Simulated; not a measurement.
Species: the uranium ion U2+. Configuration: [Rn] 5f1 7s2 7p1 (not the ground configuration). Calculated with a radial shooting solver on a logarithmic mesh with Libxc functionals: Dirac Kohn-Sham, PBE, spin-unpolarised, spherical densities, finite nucleus; open shells fill j = l - 1/2 first; Fermi nuclear charge, rms radius 5.8571 fm.

Spin-orbit splittings of the eigenvalues, e(l+1/2) - e(l-1/2), with zeta = 2 splitting/(2l+1) and mean radii in bohr:

shell  occ.  splitting (eV)  zeta (eV)  <r> j=l-1/2  <r> j=l+1/2
2p        6            3827       2551      0.04577      0.05599
3p        6           881.6      587.7       0.1382       0.1566
3d       10           178.9      71.57       0.1351       0.1405
4p        6           229.9      153.2       0.3183       0.3548
4d       10           42.30      16.92       0.3516       0.3626
4f       14           11.02      3.149       0.3519       0.3574
5p        6           54.58      36.39       0.6938       0.7717
5d       10           8.193      3.277       0.8617       0.8886
5f        1           1.038     0.2966        1.281        1.305
6p        6           10.29      6.860        1.573        1.768
7p        1           1.817      1.211        3.667        4.045

The run behind this took 0.2 s of wall time on one thread (processor not recorded).
